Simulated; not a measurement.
The numbers below are computed, except where a source is named.
All-electron atom: Po I in [Xe] 4f13 5d10 6s1.5 6p5.5 (fractional occupations, a model configuration).

Level of theory: Dirac Kohn-Sham, PBEsol, spin-unpolarised, spherical densities, finite nucleus; open shells fill j = l - 1/2 first; Fermi nuclear charge, rms radius 5.5628 fm (a radial shooting solver on a logarithmic mesh with Libxc functionals).

Energy parts (eV):
total: -604853.07
kinetic: 709727.68
electron-nucleus: -1534146.97
Hartree: 230445.37
exchange-correlation: -10879.15

Orbitals (lengths in bohr, moments of r in powers of bohr):
orbital  occ.  eigenvalue (eV)   <1/r>
1s1/2       2        -93025.67   105.1
2s1/2       2        -16795.68   26.10
2p1/2       2        -16154.94   26.07
2p3/2       4        -13700.49   20.52
3s1/2       2        -4095.994   9.564
3p1/2       2        -3804.010   9.480
3p3/2       4        -3252.638   8.024
3d3/2       4        -2772.045   7.925
3d5/2       6        -2655.601   7.606
4s1/2       2        -968.5903   4.085
4p1/2       2        -840.6870   3.979
4p3/2       4        -702.7209   3.476
4d3/2       4        -494.1257   3.287
4d5/2       6        -468.2485   3.175
4f5/2       6        -197.1733   2.867
4f7/2       7        -191.0322   2.825
5s1/2       2        -182.3479   1.746
5p1/2       2        -136.4780   1.631
5p3/2       4        -108.0022   1.445
5d3/2       4         -42.3024   1.190
5d5/2       6         -38.5079   1.148
6s1/2     1.5         -19.3125  0.6599
6p1/2       2          -9.0738  0.5425
6p3/2     3.5          -6.1468  0.4658

The highest occupied level is 6p3/2 at -6.147 eV. Summed over all electrons, <r^2> = 77.91 bohr^2, which gives a Langevin (diamagnetic) susceptibility term of -61.7 x 10^-6 cm^3/mol. The density falls to 0.001 e/bohr^3 at r = 4.68 bohr. The electron density at the nucleus is 3.212e+06 e/bohr^3.

The calculation behind this took 0.22 s of wall time on one thread (processor not recorded).
